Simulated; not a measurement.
Results of a calculation; reference values are marked as such.
All-electron atom: Fr V in [Hg] 6p2 6d1 (not the ground configuration).

Level of theory: Dirac Kohn-Sham, BLYP, spin-unpolarised, spherical densities, point nucleus; open shells are shared between the two j in proportion to 2j + 1 (a radial shooting solver on a logarithmic mesh with Libxc functionals).

Energy parts (hartree):
total: -24325.5275
kinetic: 29028.5974
electron-nucleus: -62007.6342
Hartree: 9086.2815
exchange-correlation: -432.7721

Orbitals (lengths in bohr, moments of r in powers of bohr; r(90%) holds 90 % of the orbital's charge):
orbital      occ.  eigenvalue (hartree)  r(90%)  small-component weight
1s1/2           2             -3721.407  0.0272                1.12e-01
2s1/2           2             -681.3924  0.0968                2.61e-02
2p1/2           2             -655.7629  0.0843                2.62e-02
2p3/2           4             -548.7832  0.0969                2.26e-02
3s1/2           2             -169.2385   0.236                8.88e-03
3p1/2           2             -157.6419   0.227                8.83e-03
3p3/2           4             -133.3667   0.251                7.78e-03
3d3/2           4             -114.6813   0.226                7.67e-03
3d5/2           6             -109.6250   0.233                7.40e-03
4s1/2           2             -42.13636   0.502                3.14e-03
4p1/2           2             -37.01209   0.507                3.04e-03
4p3/2           4             -30.86922   0.557                2.64e-03
4d3/2           4             -22.61619   0.572                2.43e-03
4d5/2           6             -21.47388   0.587                2.33e-03
4f5/2           6             -10.68371   0.618                1.98e-03
4f7/2           8             -10.40353   0.626                1.94e-03
5s1/2           2              -9.69867    1.06                9.36e-04
5p1/2           2              -7.81669    1.13                8.46e-04
5p3/2           4              -6.49440    1.24                7.14e-04
5d3/2           4              -3.77770    1.48                5.31e-04
5d5/2           6              -3.59193    1.52                5.03e-04
5f5/2           0              -1.06460    2.89                1.70e-04
5f7/2           0              -1.05097    2.94                1.64e-04
6s1/2           2              -2.48657    2.36                2.21e-04
6p1/2    0.666667              -1.96195    2.65                1.79e-04
6p3/2     1.33333              -1.73548    2.91                1.50e-04
6d3/2         0.4              -1.08819    3.83                9.21e-05
6d5/2         0.6              -1.06265    3.91                8.88e-05
7s1/2           0              -1.01302    4.73                6.72e-05
7p1/2           0              -0.84631    5.30                5.66e-05
7p3/2           0              -0.78267    5.67                5.12e-05
7d3/2           0              -0.55468    7.20                3.73e-05
7d5/2           0              -0.54555    7.32                3.65e-05

The highest occupied level is 6d5/2 at -28.916 eV. The configuration is held as typed, so some empty levels lie below it. Summed over all electrons, <r^2> = 47.40 bohr^2, which gives a Langevin (diamagnetic) susceptibility term of -37.5 x 10^-6 cm^3/mol. The density falls to 0.001 e/bohr^3 at r = 3.92 bohr.

Time and hardware: the run behind this took 0.23 s on one thread (processor not recorded).
